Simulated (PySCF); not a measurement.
Telling isomers of C₅H₇ClO apart by NMR

All values are calculated (PySCF): coordinates at the GFN2-xTB level, NMR shieldings at PBE0/pcSseg-1/GIAO. Equivalent nuclei averaged, one conformer, no relativistic terms, gas phase.

Scale: ¹H and ¹³C vs TMS (reference shieldings calculated alike). Where no couplings were computed, multiplicities follow the n + 1 count of equivalent neighbours, and m marks all less simple cases (inequivalent or close neighbours, rings, F or P nearby). Shifts are as computed. Against solution values, carbons near 30 ppm lie about +3 ppm off and those near 130 ppm about +5 ppm; carbons on Cl a further +6 ppm. Of 1211 compounds with measured shifts, 218 miss one by over three times the rms of a fit or turn the order of signals round; such compounds aren't used in these exercises. Carbons bonded to Cl come out too deshielded.

(1) Tabulate the signals of `CC(C)C(Cl)=C=O`, `ClC1=CCCCO1`, `ClCC1=CCOC1`, `CC1(C(=O)Cl)CC1` and their relative energies.

(2) What is the quickest way to tell CC(C)C(Cl)=C=O from ClC1=CCCCO1?

(3) What is the quickest way to tell CC(C)C(Cl)=C=O from CC1(C(=O)Cl)CC1?

(4) What is the quickest way to tell CC(C)C(Cl)=C=O from ClCC1=CCOC1?

Results:

(1) 
| SMILES | carbon types | δC | δH | E rel. (kcal/mol) |
| --- | --- | --- | --- | --- |
| CC(C)C(Cl)=C=O | 2×C 1×CH 2×CH3 | 218.6, 68.5, 32.6, 23.2 | 2.47 (sept, 1H), 1.28 (d, 6H) | 17.3 |
| ClC1=CCCCO1 | 1×C 1×CH 3×CH2 | 156.7, 101.4, 70.8, 26.1, 24.9 | 4.93 (t, 1H), 4.17 (m, 2H), 2.22 (m, 2H), 1.65 (m, 2H) | 7.2 |
| ClCC1=CCOC1 | 1×C 1×CH 3×CH2 | 145.1, 134.9, 82.5, 81.6, 45.1 | 6.00 (t, 1H), 5.10 (m, 2H), 5.08 (s, 2H), 4.30 (s, 2H) | 15.0 |
| CC1(C(=O)Cl)CC1 | 2×C 2×CH2 1×CH3 | 186.7, 30.3, 22.5, 21.9 | 1.63 (m, 2H), 1.33 (s, 3H), 0.89 (m, 2H) | 0.0 |

Energies are electronic energies at PBE0/pcSseg-1 on these geometries, without zero-point or thermal terms, each for the one conformer computed, which needn't be the lowest.

(2) Count the carbon signals: 4 against 5. The first has a central carbon of a ketene (C) at 218.6 ppm, the second an alkene carbon bearing oxygen (C) at 156.7 ppm. In the proton spectra the most deshielded non-exchanging signals are 2.47 (sept, 1H) and 4.93 (t, 1H).

(3) Both give the same number of carbon signals, but DEPT or the intensities differ. The first has an allylic sp3 CH at 32.6 ppm, the second a three-membered-ring carbon (CH2) at 22.5 ppm. Their most deshielded carbons lie at 218.6 and 186.7 ppm. In the proton spectra the most deshielded non-exchanging signals are 2.47 (sept, 1H) and 1.63 (m, 2H).

(4) Count the carbon signals: 4 against 5. The first has a central carbon of a ketene (C) at 218.6 ppm, the second a fully substituted alkene carbon (C) at 145.1 ppm. In the proton spectra the most deshielded non-exchanging signals are 2.47 (sept, 1H) and 6.00 (t, 1H).

Cost: 4 timed runs behind this (PBE0/pcSseg-1 NMR shielding; inputs of 14 atoms) needed 9.6 to 24 s of wall time each, on one thread of Arm Neoverse V1 or Intel Xeon Platinum 8488C (where recorded). Some hosts were shared with other jobs.
